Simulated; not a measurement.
Born–Oppenheimer molecular dynamics of F2H3NSi (7 atoms, charge 0, multiplicity 1). It starts at the highest image of a converged band. Of that band: Neighbouring images differ by up to 2.0 eV, so the band resolves the path poorly. A vibrational analysis at the climbing image gives one clearly imaginary mode, 1476i cm⁻¹: a first-order saddle point.

The calculation used RKS r2SCANh/6-31G* in the program.

```yaml
ensemble: NVE (velocity Verlet)
time_step: 0.5 fs
steps_asked: 200
starting_velocities_drawn_for: 100 K
seed: 8045
```

First frame:

```xyz
7
Properties=species:S:1:pos:R:3
Si -0.267 -0.935 -0.324
F 0.974 -1.258 -1.300
F -1.461 -0.421 -1.278
H -0.256 -0.451 1.234
N 0.203 0.672 0.502
H -0.367 1.515 0.441
H 1.174 0.879 0.725
```

Problem. What does the run give?

Solution. All steps were run.

```yaml
steps_done: 200
time_covered: 100 fs
mean_temperature_over_the_second_half: 1104 K
spread_of_the_potential_energy_over_the_second_half: 21.4 meV per atom
mean_potential_energy_of_the_second_half_above_the_start: -92.9 meV per atom
```

The conserved energy stayed within 1.2 meV per atom of its start (net change -0.29 meV per atom), so the integration is sound. The system heated up, since it started high on the potential surface and ran downhill. A run of 0.1 ps of so small a system gives no equilibrium averages. The orbitals stay closed-shell, which can raise the energy where a bond breaks towards radicals; this wasn't checked here.

Problem. What happens to the structure?

Solution. The step under study would form Si1–H4, Si1–N5 and break H4–N5. These pairs go: Si1–H4 1.63 → 4.24 Å, Si1–N5 1.87 → 3.33 Å, H4–N5 1.42 → 0.94 Å. In the last frame they stand as before the step (other bonds may differ from the relaxed reactants and products). It ends as F2Si + H3N. Pairs count as bonded within 1.25 times the sum of covalent radii (0.12 Å more for H–H). This is one draw of velocities; another would differ in detail.

Problem. How do temperature and energy run in time?

Solution. 
```json
{"time (fs)": "0.0", "T (K)": "100", "potential energy less start (eV)": "0.000", "conserved less start (meV/atom)": "0.00"}
{"time (fs)": "3.0", "T (K)": "72", "potential energy less start (eV)": "0.019", "conserved less start (meV/atom)": "0.04"}
{"time (fs)": "6.0", "T (K)": "92", "potential energy less start (eV)": "0.006", "conserved less start (meV/atom)": "0.06"}
{"time (fs)": "9.0", "T (K)": "327", "potential energy less start (eV)": "-0.146", "conserved less start (meV/atom)": "0.11"}
{"time (fs)": "12.0", "T (K)": "960", "potential energy less start (eV)": "-0.558", "conserved less start (meV/atom)": "-0.41"}
{"time (fs)": "15.0", "T (K)": "1583", "potential energy less start (eV)": "-0.963", "conserved less start (meV/atom)": "-0.69"}
{"time (fs)": "18.0", "T (K)": "1329", "potential energy less start (eV)": "-0.794", "conserved less start (meV/atom)": "0.15"}
{"time (fs)": "21.0", "T (K)": "1894", "potential energy less start (eV)": "-1.162", "conserved less start (meV/atom)": "-0.28"}
{"time (fs)": "24.0", "T (K)": "1735", "potential energy less start (eV)": "-1.052", "conserved less start (meV/atom)": "0.71"}
{"time (fs)": "27.0", "T (K)": "1990", "potential energy less start (eV)": "-1.224", "conserved less start (meV/atom)": "-0.31"}
{"time (fs)": "30.0", "T (K)": "1768", "potential energy less start (eV)": "-1.077", "conserved less start (meV/atom)": "0.12"}
{"time (fs)": "33.0", "T (K)": "1913", "potential energy less start (eV)": "-1.173", "conserved less start (meV/atom)": "-0.08"}
{"time (fs)": "36.0", "T (K)": "2019", "potential energy less start (eV)": "-1.245", "conserved less start (meV/atom)": "-0.70"}
{"time (fs)": "39.0", "T (K)": "1319", "potential energy less start (eV)": "-0.786", "conserved less start (meV/atom)": "0.29"}
{"time (fs)": "42.0", "T (K)": "1666", "potential energy less start (eV)": "-1.016", "conserved less start (meV/atom)": "-0.64"}
{"time (fs)": "45.0", "T (K)": "1986", "potential energy less start (eV)": "-1.226", "conserved less start (meV/atom)": "-0.97"}
{"time (fs)": "48.0", "T (K)": "1346", "potential energy less start (eV)": "-0.804", "conserved less start (meV/atom)": "0.23"}
{"time (fs)": "51.0", "T (K)": "1646", "potential energy less start (eV)": "-1.006", "conserved less start (meV/atom)": "-0.89"}
{"time (fs)": "54.0", "T (K)": "1338", "potential energy less start (eV)": "-0.805", "conserved less start (meV/atom)": "-0.72"}
{"time (fs)": "57.0", "T (K)": "753", "potential energy less start (eV)": "-0.421", "conserved less start (meV/atom)": "0.16"}
{"time (fs)": "60.0", "T (K)": "1224", "potential energy less start (eV)": "-0.729", "conserved less start (meV/atom)": "-0.43"}
{"time (fs)": "63.0", "T (K)": "1185", "potential energy less start (eV)": "-0.701", "conserved less start (meV/atom)": "0.13"}
{"time (fs)": "66.0", "T (K)": "1030", "potential energy less start (eV)": "-0.601", "conserved less start (meV/atom)": "-0.04"}
{"time (fs)": "69.0", "T (K)": "989", "potential energy less start (eV)": "-0.577", "conserved less start (meV/atom)": "-0.26"}
{"time (fs)": "72.0", "T (K)": "847", "potential energy less start (eV)": "-0.481", "conserved less start (meV/atom)": "0.29"}
{"time (fs)": "75.0", "T (K)": "1006", "potential energy less start (eV)": "-0.587", "conserved less start (meV/atom)": "-0.21"}
{"time (fs)": "78.0", "T (K)": "996", "potential energy less start (eV)": "-0.580", "conserved less start (meV/atom)": "-0.08"}
{"time (fs)": "81.0", "T (K)": "1188", "potential energy less start (eV)": "-0.701", "conserved less start (meV/atom)": "0.24"}
{"time (fs)": "84.0", "T (K)": "1542", "potential energy less start (eV)": "-0.935", "conserved less start (meV/atom)": "-0.45"}
{"time (fs)": "87.0", "T (K)": "1020", "potential energy less start (eV)": "-0.594", "conserved less start (meV/atom)": "0.11"}
{"time (fs)": "90.0", "T (K)": "1002", "potential energy less start (eV)": "-0.584", "conserved less start (meV/atom)": "-0.18"}
{"time (fs)": "93.0", "T (K)": "1120", "potential energy less start (eV)": "-0.662", "conserved less start (meV/atom)": "-0.39"}
{"time (fs)": "96.0", "T (K)": "800", "potential energy less start (eV)": "-0.451", "conserved less start (meV/atom)": "0.14"}
{"time (fs)": "99.0", "T (K)": "1085", "potential energy less start (eV)": "-0.641", "conserved less start (meV/atom)": "-0.61"}
```

Run time: 3.2 min on 2 threads of Intel(R) Xeon(R) Platinum 8559C (Emerald Rapids), on a shared host, peak memory 0.16 GiB.
